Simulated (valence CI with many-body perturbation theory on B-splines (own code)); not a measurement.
Results of a calculation; reference values are marked as such.
# Run record, Fl81+

Method: valence CI with perturbative core correlation (CI+MBPT): five valence electrons over a frozen Dirac-Fock core [Ar] 3d10, a basis of 6 s, 6 p, 5 d, 3 f, 1 g functions for each j, with the one-electron correlation potential Σ1 (screened to all orders), the two-electron term Σ2, the three-electron term Σ3, Breit, model QED; selected single and double excitations, second order for the rest, scaled by the run's own slope (own B-spline code, finite nucleus).

Command, and the settings that its task file holds:

```sh
python run_cv.py task.json out
```

```
atom Fl  Z=114  mass_number=290  rms_radius_fm=6.1036
core [Ar] 3d10
valence 4s2 4p3
avg = 1
basis = S
breit = 1
cap = 10000
capref = 1200
cscale = 1
de = 0.0
dress = 0
eps = 2e-08
extrap = 1
h = 0.27
hh = 1
l2 = 3
lcore = 6
maxit = 3
n2 = 5
natural = 1
nlev = 20
nno = [3, 3, 3, 2, 1]
nroot = 26
nsp = [3, 3, 2, 1, 0]
pt2 = 1
qed = 1
rpa = 1
s1 = 1
s2 = 1
s3 = 1
screen = 1
tol = 2e-05
whole = 1
```

It took 29 s on 1 thread of Arm Neoverse V2 (shared host).

Log. The first blocks belong to the next ion, which gives the ionisation energy. Fields: 2J, parity (1 odd), roots, reference size, generating configurations, candidates as configurations/state functions, variational space P, stored matrix elements, Davidson steps; e2 is the range of second-order energies in hartree. The first line gives the box (bohr), its intervals, the orbitals and the steps of their self-consistent field. Window is the range of levels sought, series limit the energy at which the first omitted orbital would enter, core excitation an estimate of the first excitation out of the core, left out the lowest levels not solved, and shifts from estimates the range by which levels moved from their first estimate, all in cm⁻¹.

```
rmax 1.4 intervals 53 orbitals 36 references ['4s2 4p3', '4s2 4p2 4d', '4s 4p4', '4s2 4p2 4f', '4s2 4p 4d2'] scf 3 t 0.9
2J=0 par=0 roots 2 ref 22 generators 5 cand 2465/3814 P 717/1000 nnz 0 it 0
2J=0 par=0 roots 2 ref 22 generators 7 cand 2463/4106 P 1135/1675 nnz 0 it 3
   second order: generators 10 cand 2978/5371 e2 -0.00001 -0.00000
reference levels 486, estimated 102, window 12494661 1/cm; series limit 24706399, core excitation 33367702
2J=3 par=1 roots 5 ref 38 generators 7 cand 6122/52415 P 931/3548 nnz 1.3e+06 it 3
2J=3 par=1 roots 5 ref 38 generators 19 cand 10660/112994 P 2066/9992 nnz 9e+06 it 3
   second order: generators 26 cand 11672/143369 e2 -0.00081 -0.00021
2J=3 par=0 roots 7 ref 75 generators 7 cand 6119/54136 P 906/3594 nnz 1.4e+06 it 3
2J=3 par=0 roots 7 ref 75 generators 20 cand 11579/122029 P 2043/10000 nnz 8.3e+06 it 3
   second order: generators 34 cand 12411/145412 e2 -0.00190 -0.00050
2J=5 par=0 roots 7 ref 82 generators 7 cand 6247/62324 P 819/3599 nnz 1.4e+06 it 3
2J=5 par=0 roots 7 ref 82 generators 20 cand 11326/144079 P 1917/9993 nnz 8.5e+06 it 3
   second order: generators 34 cand 12634/184856 e2 -0.00228 -0.00104
2J=5 par=1 roots 5 ref 39 generators 6 cand 5997/53354 P 822/3537 nnz 1.4e+06 it 3
2J=5 par=1 roots 5 ref 39 generators 15 cand 9803/121739 P 1928/9989 nnz 8.5e+06 it 3
   second order: generators 27 cand 12322/187265 e2 -0.00124 -0.00079
2J=7 par=1 roots 3 ref 31 generators 7 cand 6684/73065 P 823/3532 nnz 1.4e+06 it 3
2J=7 par=1 roots 3 ref 31 generators 11 cand 8750/115377 P 1766/9998 nnz 9.5e+06 it 3
   second order: generators 22 cand 12595/196547 e2 -0.00176 -0.00041
2J=1 par=1 roots 4 ref 23 generators 5 cand 4415/21049 P 1168/3530 nnz 1.1e+06 it 3
2J=1 par=1 roots 4 ref 23 generators 13 cand 8289/53888 P 2723/9997 nnz 8.2e+06 it 3
   second order: generators 23 cand 10071/70768 e2 -0.00009 -0.00006
2J=1 par=0 roots 5 ref 46 generators 8 cand 6922/38429 P 1234/3554 nnz 1.1e+06 it 3
2J=1 par=0 roots 5 ref 46 generators 15 cand 9358/60291 P 2759/9993 nnz 7.5e+06 it 3
   second order: generators 30 cand 10996/75839 e2 -0.00050 -0.00019
2J=7 par=0 roots 4 ref 65 generators 7 cand 7212/83779 P 764/3585 nnz 1.4e+06 it 3
2J=7 par=0 roots 4 ref 65 generators 15 cand 10970/148820 P 1715/9993 nnz 9.1e+06 it 3
   second order: generators 28 cand 12975/209925 e2 -0.00358 -0.00121
2J=9 par=0 roots 2 ref 43 generators 6 cand 6354/68514 P 844/3539 nnz 1.4e+06 it 3
2J=9 par=0 roots 2 ref 43 generators 9 cand 7923/98091 P 1860/9986 nnz 8.8e+06 it 3
   second order: generators 20 cand 10210/140818 e2 -0.00153 -0.00068
left out: unestimated 17384804, estimated 14116674, shifts from estimates -91 to 17
operators 1.5
```

The Davidson iterations stopped at their limit. The settings are bad on purpose, so the numbers may not be properties of the ion.

The last digits are not significant, and no measured levels were compared; by estimate large intervals hold to a few tenths of a per cent, small ones and those within an open d or f shell to about a per cent. Among the levels kept, up to 500 cm⁻¹ of a level comes from second order outside the variational space, and about a tenth of that is noise between levels of different J, which matters for small intervals. The start configuration was taken from a lighter ion of the sequence.

```yaml
Valence_energy: -1482.658 hartree
Ionisation_energy: 6914.5 eV
Reference_configurations_for_the_orbitals: 4s2 4p3, 4s2 4p2 4d, 4s 4p4, 4s2 4p2 4f, 4s2 4p 4d2
Radial_orbitals: 36
Box_radius: 1.398 bohr
Largest_variational_space: 10000
Lowest_levels: (4s^2 4p1/2^2 4p3/2) J=3/2 0.00, (4s^2 4p1/2^2 4d3/2) J=3/2 2477.0, (4s^2 4p1/2^2 4d5/2) J=5/2 4089.1, (4s^2 4p1/2^2 4f5/2) J=5/2 6713.7, (4s^2 4p1/2^2 4f7/2) J=7/2 7236.1, (4s^2 4p1/2 4p3/2^2) J=3/2 8436.9, (4s^2 4p1/2 4p3/2^2) J=5/2 8508.2, (4s^2 4p1/2 4p3/2^2) J=1/2 8611.9, (4s 4p1/2^2 4p3/2^2) J=5/2 10198, (4s 4p1/2^2 4p3/2^2) J=1/2 10424, (4s 4p1/2^2 4p3/2^2) J=3/2 10435, (4s^2 4p1/2 4p3/2 4d3/2) J=5/2 [a] 10891, (4s^2 4p1/2 4p3/2 4d3/2) J=3/2 [a] 10908, (4s^2 4p1/2 4p3/2 4d3/2) J=1/2 [a] 10909 × 10³ cm⁻¹
```

Levels are named by their leading jj configuration (3d3/2^4 stands for four electrons in 3d with j = 3/2), which in mixed levels can hold well under half, so a name can repeat and another be missing. Letters in brackets count levels of one name in rising energy.
